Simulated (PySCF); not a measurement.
Computed with ωB97X-D3(BJ)/def2-TZVP // B3LYP-D3(BJ)/def2-SVP in PySCF 2.14.0. All species are isolated molecules in the gas phase. One relaxed conformer stands for a flexible species; it need not be the lowest. Delta-SCF ions had no search for a lower state. Excitations are Tamm–Dancoff values on a coarser integration grid. The basis has no diffuse functions, so Rydberg states are missing or too high.

Reference species: [In(CH3)3(NH3)] (neutral, multiplicity 1).

The T1 excitation (TDA) is 5.81 eV and the HOMO–LUMO gap is 10.33 eV. The vertical ionisation energy (Delta-SCF) is 8.52 eV.

Changed species: [In(CH3)3(pyridine)] (adduct with pyridine; the reference has adduct with NH3).

Question: What does the change do to the T1 excitation (TDA), HOMO–LUMO gap and vertical ionisation energy (Delta-SCF)?

Answer: the T1 excitation (TDA) falls by 1.43 eV, to 4.38 eV; the HOMO–LUMO gap falls by 1.38 eV, to 8.95 eV; the vertical ionisation energy (Delta-SCF) falls by 0.27 eV, to 8.25 eV.
